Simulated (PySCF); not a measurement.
C₂H₁₀Si₂, SMILES C(C[SiH3])[SiH3]. Atoms are numbered in the order given.

```xyz
14

Si     0.0530    -2.3125     0.0000
C     -0.5665    -0.5231     0.0000
C      0.5665     0.5231     0.0000
Si    -0.0530     2.3125     0.0000
H      0.8918    -2.5631    -1.2106
H     -1.0892    -3.2748     0.0000
H      0.8918    -2.5631     1.2106
H     -1.2198    -0.3868    -0.8803
H     -1.2198    -0.3868     0.8803
H      1.2198     0.3868     0.8803
H      1.2198     0.3868    -0.8803
H     -0.8918     2.5631    -1.2106
H      1.0892     3.2748     0.0000
H     -0.8918     2.5631     1.2106
```

The structure is a stationary point at B3LYP-D3(BJ)/def2-SVP. One conformer was computed; it need not be the lowest.

Two levels are set side by side: PBE/pcSseg-1 (PySCF) and KT2/pcSseg-1 (PySCF). GIAO shifts against TMS (²⁹Si), TMS (¹H), TMS (¹³C) at the same level; non-relativistic, no solvent, atoms listed together averaged. Differences are taken from unrounded values.

```csv
quantity,KT2,PBE,PBE minus KT2
"δ(²⁹Si) of Si1, Si4 (ppm)",-62.6,-63.4,-0.8
"δ(¹³C) of C2, C3 (ppm)",10.1,9.8,-0.3
"δ(¹H) of H8, H9, H10, H11 (ppm)",1.05,1.04,-0.01
```

Rough cost on one machine, each run with all the roots and properties that it gave: KT2 against PBE within a factor of 2.
